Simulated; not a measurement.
Reaction (redistribution): `CN1C[SiH]1F` + `[F][GeH]1[CH2][O]1` → `CN1C[SiH2]1` + `[F][Ge]1([F])[CH2][O]1`

Isolated molecules relaxed with PBE0-D4/def2-TZVP; ΔE leaves out vibrations. CCSD(T)/CBS adds triple-zeta CCSD(T) − MP2 to the extrapolated MP2 energy (def2 sets, frozen cores). Functionals use def2-TZVPP. B3LYP here is the variant with VWN-RPA as its local correlation; programs differ in this. HSE06 is defined as in plane-wave codes. For Ge outer-core shells are correlated without core-valence functions, which leaves a few kJ/mol of doubt a bond. Scalar relativity is left out up to krypton.

(1) Is it downhill or uphill in electronic energy at CCSD(T)/CBS, and by how much? (An estimate is asked.)

(2) What do these levels give: r2SCANh-D4, r2SCAN0-D4, BHLYP-D4, CAM-B3LYP-D4, B2PLYP, BLYP, r2SCAN, B3LYP, r2SCANh, HSE06, SCS-MP2/def2-QZVPP, CCSD/CBS(def2)? (Best estimate.)

Largest T1 diagnostic among the species: 0.014.

Results:

(1) The calculation gave: Uphill: ΔE = +25.3 kcal/mol.

(2) The calculation gave: r2SCANh-D4 25.1, r2SCAN0-D4 25.6, BHLYP-D4 26.1, CAM-B3LYP-D4 26.0, B2PLYP 24.9, BLYP 24.7, r2SCAN 24.8, B3LYP 25.6, r2SCANh 25.1, HSE06 24.8, SCS-MP2/def2-QZVPP 24.6, CCSD/CBS(def2) 25.9 kcal/mol.

In def2-TZVPP, CCSD(T) changes the Hartree–Fock value by −1.6 kcal/mol (the triples alone add −0.6 kcal/mol) and MP2 changes it by −1.0 kcal/mol. At CCSD(T), def2-SVP lies −5.6 kcal/mol from the extrapolated value and def2-TZVPP −1.7 kcal/mol. From r2SCAN to r2SCAN0 (25 % exact exchange), in def2-TZVPP and without D4, ΔE moves by +0.8 kcal/mol.

Wall-clock times of runs on species here (7 to 11 atoms): BHLYP-D4/def2-TZVPP single point (4 runs), 2.6 to 3.3 s each; B3LYP-D4/def2-TZVPP single point (4 runs), 3.2 to 5.5 s each; MP2/def2-QZVPP single point (4 runs), 17 to 23 s each; PBE0-D4/def2-TZVP vibrational analysis (4 runs), 1.7 to 2.8 min each. They ran on 2 to 4 threads of various Arm Neoverse and Intel Xeon processors (where recorded). Some hosts were shared, and the program was a development build.
